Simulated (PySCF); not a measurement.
Cu(CNMe)Br: 4 charge schemes on one density

Cu(CNMe)Br, C2H3BrCuN (singlet state).
Cartesian coordinates in Å at the PBE0-D3(BJ)/def2-SVP level; atoms count from 1:
```
atom  x, y, z in Å
Cu1    0.0140    0.0977   -2.6752
C2     0.0156    0.0174   -0.8451
N3     0.0207   -0.0289    0.3193
C4     0.0197   -0.0846    1.7242
H5     0.2982    0.8955    2.1373
H6     0.7426   -0.8380    2.0689
H7    -0.9823   -0.3561    2.0865
Br8    0.0097    0.2115   -4.8995
```

Density: PBE0/pcSseg-1 (pcSseg-2 on Cu) (PySCF); schemes: Mulliken, IAO, Hirshfeld and ESP-fitted. Geometry: PBE0-D3(BJ)/def2-SVP; no solvent, vibrations or thermal averaging. The calculation is non-relativistic, for bromine too.

Question: Tabulate the Mulliken, IAO, Hirshfeld and ESP-fitted charges.

Answer: In e; atoms taken as equivalent share a row and are averaged (×n: the atom named and its like, n in all):

| atom | environment | Mulliken | IAO | Hirshfeld | ESP-fitted |
| --- | --- | --- | --- | --- | --- |
| Cu1 | copper bonded to Br and C | +0.221 | +0.607 | +0.212 | +0.199 |
| C2 | carbon bonded to Cu and N | +0.272 | -0.110 | -0.005 | -0.075 |
| N3 | nitrogen bonded to 2 C | -0.454 | -0.067 | -0.019 | +0.141 |
| C4 | carbon bonded to N and 3 H | -0.065 | -0.313 | -0.015 | -0.397 |
| H5/H6/H7 | hydrogen on C4 | +0.162 | +0.188 | +0.079 | +0.188 |
| Br8 | bromine bonded to Cu | -0.459 | -0.680 | -0.411 | -0.432 |

Mean size of the charges over all atoms: IAO 0.293 e, Mulliken 0.245 e, ESP-fitted 0.226 e, Hirshfeld 0.113 e. Each set sums to the total charge, 0, to within 0.001 e. The Mulliken scheme counts on each atom the diagonal of the density matrix times the overlap matrix over that atom's basis functions.

Lowest charge. All schemes agree: Mulliken Br8 (-0.459); IAO Br8 (-0.680); Hirshfeld Br8 (-0.411); ESP-fitted Br8 (-0.432).

Highest charge. The schemes don't all agree: Mulliken C2 (+0.272); IAO Cu1 (+0.607); Hirshfeld Cu1 (+0.212); ESP-fitted Cu1 (+0.199).

Question: Sum the charges by element, for elements with more than one atom.

Answer: 
```tsv
element	atoms	Mulliken	IAO	Hirshfeld	ESP-fitted
C	2	+0.207	-0.423	-0.020	-0.472
H	3	+0.486	+0.563	+0.238	+0.565
```

Question: How many electrons does the Hirshfeld scheme count on Br8?

Answer: Z − q = 35 − (-0.411) = 35.411.

Question: How closely do the schemes follow one another over all atoms?

Answer: Correlation coefficient and root-mean-square difference: IAO with Hirshfeld 0.93, 0.214 e; IAO with ESP-fitted 0.87, 0.187 e; Hirshfeld with ESP-fitted 0.77, 0.163 e; Mulliken with Hirshfeld 0.74, 0.191 e; Mulliken with IAO 0.69, 0.264 e; Mulliken with ESP-fitted 0.49, 0.271 e.

Cost: the PBE0/pcSseg-1 Cu:pcSseg-2 NMR shielding run behind this (8 atoms in its input) took 30 s on one thread of Intel Xeon Platinum 8488C, with a peak memory of 1 GiB. The host was shared with other jobs, which can slow a run.
